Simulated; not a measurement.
Reactions of C$_{2}$H$_{9}$AlGe, SMILES `C[CH]([AlH2])[GeH3]`.

Gas-phase electronic energies from the program, PBE0-D4/def2-TZVP geometries. CCSD(T)/CBS is the MP2 limit (def2-TZVPP, def2-QZVPP) plus CCSD(T) − MP2 in def2-TZVPP, frozen cores. This one scheme is used for every species. For Ge, Se outer-core shells are correlated without core-valence functions, which leaves a few kJ/mol of doubt a bond. Scalar relativity is left out up to krypton. One conformer a species, not always the lowest. Close contacts that the SMILES don't draw, and that count in the energies: Cl···Al 2.56 Å in `C[CH]([AlH2])[SiH2]Cl`; H···Al 1.86 Å in `N[SiH2]B[CH2][AlH2]`.

Q: Order these by ΔE at CCSD(T)/CBS, lowest first. (Best estimate.)
A. `C[CH]([AlH2])[GeH3]` + `C[SiH](O)O` → `O[SiH](O)[AlH2]` + `C[CH](C)[GeH3]`
B. `C[CH]([AlH2])[GeH3]` + `B[Se]C` → `C[Se][BH][AlH2]` + `C[CH2][GeH3]`
C. `C[CH]([AlH2])[GeH3]` + `[AlH2][SH]` → `[AlH2][S][AlH2]` + `C[CH2][GeH3]`
D. `C[CH]([AlH2])[GeH3]` + CH₃SH → `C[S][GeH3]` + `C[CH2][AlH2]`
E. `C[CH]([AlH2])[GeH3]` + `CB[SiH2]N` → `N[SiH2]B[CH2][AlH2]` + `C[CH2][GeH3]`
F. `C[CH]([AlH2])[GeH3]` + `NC(=O)S` → `O=C(S)[NH][GeH3]` + `C[CH2][AlH2]`
G. `C[CH]([AlH2])[GeH3]` + `C=CN[SiH2]Cl` → `C=C[NH][GeH3]` + `C[CH]([AlH2])[SiH2]Cl`
H. `C[CH]([AlH2])[GeH3]` + CH₃NH₂ → `C[NH][GeH3]` + `C[CH2][AlH2]`

A: C (-127.6 kJ/mol), E (-74.3 kJ/mol), D (-45.8 kJ/mol), F (-29.1 kJ/mol), H (-0.4 kJ/mol), B (+15.0 kJ/mol), G (+23.1 kJ/mol), A (+76.1 kJ/mol).

Largest T1 diagnostic: 0.015, for `NC(=O)S`.

Wall-clock times of runs on species here (5 to 14 atoms): PBE0-D4/def2-TZVPP single point (21 runs), 0.35 to 10 s each; PBE0-D4/def2-TZVP vibrational analysis (17 runs), 7.5 s to 12 min each. They ran on 2 to 4 threads of various AMD EPYC, Arm Neoverse and Intel Xeon processors (where recorded). Some hosts were shared with other jobs. The program was a development build.
